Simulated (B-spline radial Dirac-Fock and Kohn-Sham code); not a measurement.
## Cf: photoemission with 150 eV photons

System: the Cf atom, [Rn] 5f10 7s2.

Input of the calculation (task.json; shells as n, l, electrons):

```json
{"items": [{
  "Z": 98,
  "q": 0,
  "cfg": [[1, 0, 2], [2, 0, 2], [2, 1, 6], [3, 0, 2], [3, 1, 6], [3, 2, 10], [4, 0, 2], [4, 1, 6], [4, 2, 10], [4, 3, 14], [5, 0, 2], [5, 1, 6], [5, 2, 10], [5, 3, 10], [6, 0, 2], [6, 1, 6], [7, 0, 2]],
  "A": 251,
  "rrms": 5.8435,
  "do": ["binding", "quiet", "photo", "scan"],
  "hv": [21.22, 40.81, 60, 80, 100, 150, 200, 300, 400, 600, 800, 1000, 1253.6, 1486.9, 2000, 2984.4, 4000, 5414.7, 6000, 8047.8, 9251.7, 12000, 15000, 17479.3, 22162.9, 30000, 40000, 59318.2, 80000, 100000, 150000, 200000]
}]}
```

Run with: `python xray_run.py task.json out`

Model: the independent-particle Dirac-Slater model, thresholds from Dirac-Fock. Program: a radial B-spline solver. The asymmetry parameter β is from the dipole term alone. Kinetic energies are from the vacuum level. Open shells are spread statistically over j, without multiplet splitting.

The last column is dσ/dΩ = σ/(4π) · [1 − (β/2) P₂(cos θ)] at θ = 90° from the beam of unpolarised light.

| subshell | electrons | binding (eV) | kinetic (eV) | σ (kb) | β | dσ/dΩ (kb/sr) |
| --- | --- | --- | --- | --- | --- | --- |
| 5d3/2 | 4 | 145.5 | 4.50 | 866 | -0.88 | 53.8 |
| 5d5/2 | 6 | 133.0 | 17.02 | 2320 | 0.26 | 197 |
| 5f5/2 | 4.29 | 7.73 | 142.3 | 1420 | 0.82 | 136 |
| 5f7/2 | 5.71 | 5.99 | 144.0 | 1600 | 0.90 | 156 |
| 6s | 2 | 64.12 | 85.88 | 51.3 | -0.65 | 3.42 |
| 6p1/2 | 2 | 38.67 | 111.3 | 145 | 1.32 | 15.4 |
| 6p3/2 | 4 | 25.27 | 124.7 | 128 | -0.19 | 9.71 |
| 7s | 2 | 5.19 | 144.8 | 5.46 | -0.18 | 0.416 |

Branching ratios of the spin-orbit partners (statistical value in brackets): 5d 2.68 (1.50), 5f 1.13 (1.33), 6p 0.88 (2.00).

At such low photon energies correlation between channels can change these cross sections by tens of per cent.
